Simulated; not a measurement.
Reactions of C₂H₇AlClN, SMILES `C[N](C)[AlH][Cl]`.

Computed with an electronic-structure code on PBE0-D4/def2-TZVP structures; ΔE is electronic, products minus reactants. CCSD(T)/CBS adds triple-zeta CCSD(T) − MP2 to the extrapolated MP2 energy (def2 sets, frozen cores). This one scheme is used for every species. For Ge outer-core shells are correlated without core-valence functions, which leaves a few kJ/mol of doubt a bond. Scalar relativity is left out up to krypton. Each species was taken in one conformer, which may not be the lowest.

(1) Order these by ΔE at CCSD(T)/CBS, lowest first. (Best estimate.)
A. `C[N](C)[AlH][Cl]` + `NBF` → `CNBF` + `C[NH][AlH][Cl]`
B. `C[N](C)[AlH][Cl]` + H₂O → `[OH][AlH][Cl]` + `CNC`
C. `C[N](C)[AlH][Cl]` → `[AlH2][Cl]` + `C=NC`
D. `C[N](C)[AlH][Cl]` + `[SiH3][SiH2]S` → `[SiH3][AlH][Cl]` + `CN(C)[SiH2]S`
E. `C[N](C)[AlH][Cl]` → `C[NH][Al]([CH3])[Cl]`
F. `C[N](C)[AlH][Cl]` + `C[SiH2]N` → `C[SiH](N)[AlH][Cl]` + `CNC`
G. `C[N](C)[AlH][Cl]` + `[CH3][GeH]([SH])[Cl]` → `C[S][GeH]([CH3])[Cl]` + `C[NH][AlH][Cl]`

Largest T1 diagnostic: 0.012, for `[SiH3][SiH2]S`.

Results:

(1) E (-17.8 kcal/mol), B (-10.1 kcal/mol), G (-2.6 kcal/mol), A (+1.3 kcal/mol), D (+7.5 kcal/mol), F (+25.0 kcal/mol), C (+50.2 kcal/mol).

Wall times of runs on species here: PBE0-D4/def2-TZVP vibrational analysis (15 runs), 0.8 s to 4.2 min each. They ran on 2 to 4 threads of various AMD EPYC and Arm Neoverse processors (where recorded), plus one NVIDIA H100 GPU for 2 of the runs. Some shared hosts and GPUs; development build.
